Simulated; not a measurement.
Values are calculated unless marked as measured or tabulated.
All-electron atom: Po2+ in [Hg] 6p2. Level of theory: scalar-relativistic Kohn-Sham, BLYP, spin-polarised, spherical densities, finite nucleus; open shells are filled with parallel spins first (spin-orbit coupling, left out, can overturn this in heavy ions); Fermi nuclear charge, rms radius 5.5628 fm (a radial shooting solver on a logarithmic mesh with Libxc functionals).

Radial electron density D(r) = 4 pi r^2 rho(r):

```
   r/bohr * D(r) (the largest magnitude, 161, reaches the edge; | marks zero)
 0.001712 |         *
  0.00232 |             *
 0.003145 |                   *
 0.004228 |                          *
  0.00573 |                                 *
 0.007765 |                                      *
  0.01052 |                                       *
  0.01415 |                                     *
  0.01918 |                                   *
  0.02599 |                                      *
  0.03522 |                                                *
  0.04736 |                                                      *
  0.06418 |                                                *
  0.08698 |                                          *
   0.1179 |                                                 *
   0.1585 |                                               *
   0.2148 |                               *
   0.2911 |                                *
   0.3945 |                               *
   0.5304 |                *
   0.7189 |         *
   0.9743 |       *
     1.32 |   *
    1.775 | *
    2.406 |*
    3.261 *
    4.419 *
    5.941 *
```

D(r) has 4 maxima, at r = 0.0101, 0.0481, 0.133, 0.339 bohr, and minima at 0.0200, 0.0856, 0.240 bohr, inside which lie 1.88, 10.99, 29.99 electrons.

Timing: the run behind this needed 0.29 s on one thread of Arm Neoverse V2. The host was shared with other jobs.
